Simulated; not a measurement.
Values are calculated unless marked as measured or tabulated.
Species: Es58+. Configuration: [Ar] 3d10 4s1 4p6 4d6 (not the ground configuration).

Level of theory: Dirac Kohn-Sham, SOGGA, spin-unpolarised, spherical densities, point nucleus; open shells fill j = l - 1/2 first (a radial shooting solver on a logarithmic mesh with Libxc functionals).

Energy parts (eV):
total: -852735.79
kinetic: 1115770.24
electron-nucleus: -2117449.02
Hartree: 160007.80
exchange-correlation: -11064.81

Orbitals (lengths in bohr, moments of r in powers of bohr; r(90%) holds 90 % of the orbital's charge):
orbital  occ.  eigenvalue (eV)  r(90%)      <r>
1s1/2       2        -142187.7  0.0227  0.01217
2s1/2       2        -29935.93  0.0799  0.05019
2p1/2       2        -29032.45  0.0688  0.04022
2p3/2       4        -23471.49  0.0837  0.05144
3s1/2       2        -10038.88   0.192   0.1300
3p1/2       2        -9641.143   0.184   0.1216
3p3/2       4        -8301.922   0.210   0.1408
3d3/2       4        -7712.522   0.187   0.1207
3d5/2       6        -7451.568   0.194   0.1262
4s1/2       1        -4631.263   0.375   0.2635
4p1/2       2        -4452.795   0.372   0.2585
4p3/2       4        -4010.199   0.410   0.2872
4d3/2       4        -3747.418   0.400   0.2740
4d5/2       2        -3660.571   0.410   0.2815
4f5/2       0        -3356.441   0.374   0.2529
4f7/2       0        -3328.524   0.378   0.2563
5s1/2       0        -2644.191   0.630   0.4531
5p1/2       0        -2557.629   0.633   0.4523
5p3/2       0        -2364.922   0.683   0.4898
5d3/2       0        -2237.153   0.683   0.4842
5d5/2       0        -2198.154   0.696   0.4937

The highest occupied level is 4d5/2 at -3660.6 eV. The density falls to 0.001 e/bohr^3 at r = 0.79 bohr. Summed over all electrons, <r^2> = 1.500 bohr^2, which gives a Langevin (diamagnetic) susceptibility term of -1.19 x 10^-6 cm^3/mol.

Run time: the calculation behind this took 0.14 s (wall time) on one thread of Arm Neoverse V1. The host was shared with other jobs.
